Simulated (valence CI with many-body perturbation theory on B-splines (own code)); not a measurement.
# Basis-set convergence for Bk³²⁺

Calculated by configuration interaction combined with many-body perturbation theory (CI+MBPT): five valence electrons over a frozen Dirac-Fock core [Kr] 4d10 4f14, radial functions for each j: 9 s, 9 p, 8 d, 6 f, 3 g, 1 h, with the one-electron correlation potential Σ1, the two-electron term Σ2, the three-electron term Σ3, Breit, model QED; selected CI, second order for the rest, scaled by the run's own slope (own B-spline code, finite nucleus).

The last digits are not significant, and no measured levels were compared; by estimate large intervals hold to a few tenths of a per cent, small ones and those within an open d or f shell to about a per cent. The list stops below the first excitations out of the core.

The reference run has the lowest level (5s^2 5p1/2^2 5p3/2) J=3/2 and an ionisation energy of 1062.83 eV. Its largest variational space holds 20000 state functions.

Levels are named by their leading jj configuration (3d3/2^4 stands for four electrons in 3d with j = 3/2), which in mixed levels can hold well under half, so a name can repeat and another be missing.

Changed runs:
A. basis 6 s, 6 p, 5 d, 3 f, 1 g
B. basis 5 s, 5 p, 4 d, 2 f

Excitation energies of the reference run in cm⁻¹, and shifts in cm⁻¹:

```tsv
Level	Reference	A	B
(5s^2 5p1/2 5p3/2^2) J=3/2	765291	-181	-495
(5s^2 5p1/2 5p3/2^2) J=5/2	794359	-64	-33
(5s^2 5p1/2 5p3/2^2) J=1/2	832011	+7.4	+217
(5s^2 5p1/2^2 5d3/2) J=3/2	967663	+76	+550
(5s^2 5p1/2^2 5d5/2) J=5/2	1144380	+98	+699
(5s 5p1/2^2 5p3/2^2) J=5/2	1393660	-165	-243
(5s 5p1/2^2 5p3/2^2) J=1/2	1472670	-31	+203
(5s 5p1/2^2 5p3/2^2) J=3/2	1480390	-40	+125
(5s^2 5p3/2^3) J=3/2	1603070	-145	-173
Ionisation energy (eV)	1062.83	-0.05	-0.16
```

Time and hardware: 3 timed runs behind this took 66 s to 1.7 min of wall time each, on one thread of Arm Neoverse V2. The hosts were shared with other jobs.
